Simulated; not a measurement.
The numbers below are computed, except where a source is named.
The aluminium ion Al4+, configuration [He] 2s2 2p5 (the NIST ground configuration). Code: a radial shooting solver on a logarithmic mesh with Libxc functionals. Model: non-relativistic Kohn-Sham, r2SCAN, spin-polarised, spherical densities, point nucleus; open shells are filled with parallel spins first; meta-GGA in the generalised Kohn-Sham scheme.

Local quantities along the radius. ELF = 1/(1 + alpha^2) is the electron localisation function; alpha = (tau - tau_W)/tau_unif compares the Pauli kinetic energy density with that of the uniform gas (summed over spins).

r (bohr)	ELF	alpha
0.004705	1.000	0.007333
0.005747	1.000	0.007604
0.007019	1.000	0.007950
0.008573	1.000	0.008396
0.01047	1.000	0.008975
0.01279	1.000	0.009739
0.01562	1.000	0.01076
0.01908	1.000	0.01217
0.0233	1.000	0.01414
0.02846	1.000	0.01701
0.03477	1.000	0.02133
0.04246	0.999	0.02815
0.05186	0.998	0.03952
0.06335	0.996	0.05980
0.07737	0.990	0.09877
0.0945	0.969	0.1798
0.1154	0.886	0.3595
0.141	0.635	0.7585
0.1722	0.310	1.491
0.2103	0.187	2.088
0.2569	0.253	1.720
0.3138	0.497	1.006
0.3832	0.733	0.6031
0.4681	0.838	0.4394
0.5717	0.868	0.3900
0.6983	0.854	0.4127
0.8529	0.788	0.5184
1.042	0.619	0.7840
1.272	0.318	1.465
1.554	0.076	3.499
1.898	0.008	11.03

On this mesh the ELF has minima near r = 0.21 bohr, which separate the shells, and maxima near 0.57 (0.87).

Timing: the run behind this needed 0.1 s (wall time) on one thread (processor not recorded).
